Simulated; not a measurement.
Reaction (redistribution): `N[Si](F)(F)Cl` + `C[O][Sn][OH]` → `CO[Si](N)(F)Cl` + `[OH][Sn][F]`

Isolated molecules relaxed with PBE0-D4/def2-TZVP; ΔE leaves out vibrations. CCSD(T)/CBS is the MP2 limit (def2-TZVPP, def2-QZVPP) plus CCSD(T) − MP2 in def2-TZVPP, frozen cores. This one scheme is used for every species. Functionals use def2-TZVPP. def2 core potentials past Kr. For Sn outer-core shells are correlated without core-valence functions, which leaves a few kJ/mol of doubt a bond. One conformer a species, not always the lowest.

```csv
species,BHLYP-D4 energy (Eh)
`N[Si](F)(F)Cl`,-1005.62228
`C[O][Sn][OH]`,-405.22540
`CO[Si](N)(F)Cl`,-1020.86739
`[OH][Sn][F]`,-389.98287
```

Task: Work out ΔE.

Result: ΔE = (-1020.86739) + (-389.98287) − (-1005.62228) − (-405.22540) = -0.00258 Eh = -6.8 kJ/mol. CCSD(T)/CBS gives -2.4 kJ/mol.

Largest T1 diagnostic among the species: 0.018.

Leaving LDA and LC-ωPBE aside and taking each functional with its dispersion term where it has one, the values, not all of them listed here, spread over 6.2 kJ/mol, from ωB97X-V to PBE-QIDH. In def2-TZVPP, CCSD(T) changes the Hartree–Fock value by +9.4 kJ/mol (the triples alone add +1.4 kJ/mol) and MP2 changes it by +10.7 kJ/mol.

Wall times of runs on species here (4 to 11 atoms): LC-wPBE/def2-TZVPP single point (4 runs), 0.7 to 53 s each; PBE0-D4/def2-TZVP vibrational analysis (3 runs), 15 s to 2.9 min each. They ran on 2 to 4 threads of AMD EPYC 7R13 or Arm Neoverse V2 (where recorded). Some hosts were shared, so the times are rough. The program was a development build.
